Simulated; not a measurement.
The numbers below are computed, except where a source is named.
U68+, 24 electrons, occupied as [Ar] 3d6 (the NIST ground configuration). Level of theory: non-relativistic Kohn-Sham, PBE, spin-polarised, spherical densities, point nucleus; open shells are filled with parallel spins first (spin-orbit coupling, left out, can overturn this in heavy ions); relativity is left out, which matters for an element this heavy (a radial shooting solver on a logarithmic mesh with Libxc functionals).

Normalised radial functions P(r) = r R(r), r in bohr:

r           3d up  3d down
0.0008425  0.0000   0.0000
0.00117    0.0001   0.0001
0.001624   0.0002   0.0002
0.002254   0.0005   0.0005
0.003129   0.0013   0.0013
0.004343   0.0035   0.0035
0.006029   0.0088   0.0088
0.008303   0.0215   0.0214
0.01153    0.0521   0.0520
0.016      0.1220   0.1218
0.02221    0.2717   0.2714
0.03083    0.5654   0.5648
0.0428     1.0731   1.0717
0.05942    1.7975   1.7945
0.08183    2.5289   2.5234
0.1136     2.8705   2.8654
0.1577     2.4003   2.4019
0.2189     1.3228   1.3294
0.3039     0.4111   0.4158
0.4218     0.0576   0.0587

3d up: eigenvalue -8036.5 eV, 0 radial nodes, <r> = 0.133 bohr, 90 % of the charge inside 0.203 bohr. 3d down: eigenvalue -8001.5 eV, 0 radial nodes, <r> = 0.133 bohr, 90 % of the charge inside 0.203 bohr.

Run time: the calculation behind this took 0.11 s on one thread (processor not recorded).
